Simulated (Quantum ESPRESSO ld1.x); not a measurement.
Input (ld1.x (Quantum ESPRESSO 7.5)):

```
 &input
    atom='Pa',
    iswitch=1,
    rel=1,
    lsd=1,
    dft='SLA-VWN',
    config='[Ar] 3d10 4s2 4p5',
    verbosity='high',
    prefix='ld1',
    max_out_wfc=37,
    file_charge='ld1.rho',
 /
```

Command: `OMP_NUM_THREADS=1 ld1.x < ld1.in > ld1.out`

Output (excerpt):

```
     Program LD1 v.7.5 starts

     --------------------------- All-electron run ----------------------------

     scalar relativistic calculation

     atomic number is 91.00
     dft =SLA-VWN   lsd =1 sic =0 latt =0  beta=0.20 tr2=1.0E-14
     Exchange-correlation= SLA-VWN
                           (   1   2   0   0   0   0   0)
     mesh =2141 r(mesh) = 100.39782 a.u. xmin = -8.00 dx = 0.00800
     1 Ry =  13.60569312 eV, c = 137.03599908

     n l     nl                  e(Ry)          e(Ha)          e(eV)
     1 0     1S 1( 1.00)   -8536.138453531   -4268.069226766-116140.0802541
     2 0     2S 1( 1.00)   -1777.570524283    -888.785262142 -24185.0790579
     2 1     2P 1( 3.00)   -1520.659447136    -760.329723568 -20689.6257823
     3 0     3S 1( 1.00)    -610.343297001    -305.171648500  -8304.1435987
     3 1     3P 1( 3.00)    -538.196933038    -269.098466519  -7322.5423106
     3 2     3D 1( 5.00)    -477.171617023    -238.585808511  -6492.2505882
     4 0     4S 1( 1.00)    -292.340029875    -146.170014938  -3977.4887340
     4 1     4P 1( 3.00)    -265.467026514    -132.733513257  -3611.8628970
     1 0     1S 2( 1.00)   -8536.025216908   -4268.012608454-116138.5395914
     2 0     2S 2( 1.00)   -1777.500666390    -888.750333195 -24184.1285928
     2 1     2P 2( 3.00)   -1520.566812543    -760.283406271 -20688.3654245
     3 0     3S 2( 1.00)    -610.245067903    -305.122533951  -8302.8071237
     3 1     3P 2( 3.00)    -538.088321206    -269.044160603  -7321.0645714
     3 2     3D 2( 5.00)    -477.072424655    -238.536212327  -6490.9010073
     4 0     4S 2( 1.00)    -291.992213446    -145.996106723  -3972.7564504
     4 1     4P 2( 2.00)    -265.119211719    -132.559605859  -3607.1306357

     final scf error:  8.2E-15 reached in  21 iterations

     Etot =  -49447.098480 Ry,  -24723.549240 Ha, -672762.047736 eV
     Total magnetization:    1.00 Bohr mag.

     Ekin =   58757.350306 Ry,   29378.675153 Ha,  799434.476981 eV
     Encl = -116338.041183 Ry,  -58169.020592 Ha,-1582859.686868 eV
     Eh   =    8776.431923 Ry,    4388.215962 Ha,  119409.439460 eV
     Exc  =    -642.839525 Ry,    -321.419763 Ha,   -8746.277310 eV
```

Run on one thread of a shared host, so times are rough (Intel(R) Xeon(R) Processor @ 2.60GHz): 0.71 s of CPU time, 0.75 s wall, 21 iterations on 2141 mesh points.
